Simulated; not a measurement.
Two structures of C2H10AlAs, closed shell, reached by relaxing down either side of one saddle point (PBE0-D4/def2-TZVP). Energies are electronic, without zero-point energy. Program: an electronic-structure code. Basis: def2-TZVPP and def2-QZVPP. Cores are frozen in the correlated methods. Filled d shells of the heavier atoms are correlated. The def2 sets are not built for correlating such inner shells, so the correlated values are less sure here. Extrapolation: Hartree–Fock as exp(−7.88 √X), correlation as X^−2.97. First:

Al1  (-0.893, 0.974, 0.088)
C2  (0.775, 0.473, 1.008)
C3  (0.885, -0.970, 1.492)
H4  (-0.961, 2.321, -0.758)
H5  (-2.248, 0.215, 0.454)
H6  (-0.173, -0.663, -1.247)
As7  (-0.682, -0.735, -2.696)
H8  (1.631, 0.738, 0.377)
H9  (0.842, 1.157, 1.868)
H10  (0.891, -1.678, 0.657)
H11  (0.042, -1.247, 2.131)
H12  (1.800, -1.149, 2.066)
H13  (-1.959, 0.021, -2.363)
H14  (0.050, 0.542, -3.076)
(Å)

Second:

| atom | x (Å) | y (Å) | z (Å) |
| --- | --- | --- | --- |
| Al1 | -1.1357 | 1.0233 | -0.6601 |
| C2 | 1.1071 | 0.1777 | 0.8305 |
| C3 | 0.9295 | -1.1280 | 1.5804 |
| H4 | -0.6091 | 2.5201 | -0.6440 |
| H5 | -1.9982 | 0.4454 | 0.5411 |
| H6 | 0.8918 | 0.0381 | -0.2428 |
| As7 | -0.8878 | -0.3201 | -2.6872 |
| H8 | 2.1341 | 0.5480 | 0.8600 |
| H9 | 0.4812 | 0.9715 | 1.2526 |
| H10 | 1.5550 | -1.9155 | 1.1560 |
| H11 | -0.1080 | -1.4664 | 1.5434 |
| H12 | 1.2033 | -1.0130 | 2.6310 |
| H13 | -2.3418 | -0.7631 | -2.6015 |
| H14 | -1.2214 | 0.8820 | -3.5595 |

**Question.** Which bonds change from the first to the second?

**Answer.** C₂H₇Al ([CH3][CH2][AlH2]) + AsH₃ → AlAsH₄ ([AlH2][AsH2]) + C₂H₆ (CC); bonds formed: Al1–As7, C2–H6; bonds broken: Al1–C2, H6–As7.

**Question.** Give the saddle point's structure and its height above each. (To be estimated.)

**Answer.** The calculation gives: 90.3 kJ/mol above the first and 165.8 kJ/mol above the second (CCSD(T) at an estimated basis limit (MP2 extrapolated from triple and quadruple zeta, plus CCSD(T) − MP2 in triple zeta)).
Al1  (-0.974, 1.031, -0.193)
C2  (0.789, 0.337, 0.739)
C3  (0.805, -1.056, 1.346)
H4  (-0.812, 2.511, -0.716)
H5  (-2.206, 0.401, 0.570)
H6  (0.246, -0.071, -0.636)
As7  (-0.406, -0.668, -2.276)
H8  (1.750, 0.609, 0.292)
H9  (0.618, 1.092, 1.524)
H10  (0.938, -1.822, 0.575)
H11  (-0.136, -1.274, 1.857)
H12  (1.615, -1.181, 2.069)
H13  (-1.919, -0.565, -2.136)
H14  (-0.309, 0.657, -3.016)
(Å)

No T1 diagnostic of these runs exceeds 0.011.

Labels in which every atom is bracketed show which atoms are joined, not bond orders.

For scale, one of the runs: CCSD(T)/def2-TZVPP, 292 basis functions, launched by `dft run in.yaml --threads 8 --pin off --events-out ev --progress --plain --max-ram 19148MiB`. The run took 3.3 min on 8 CPU threads of an Arm Neoverse V1 (shared host), with 9.1 GiB of host memory at its peak.
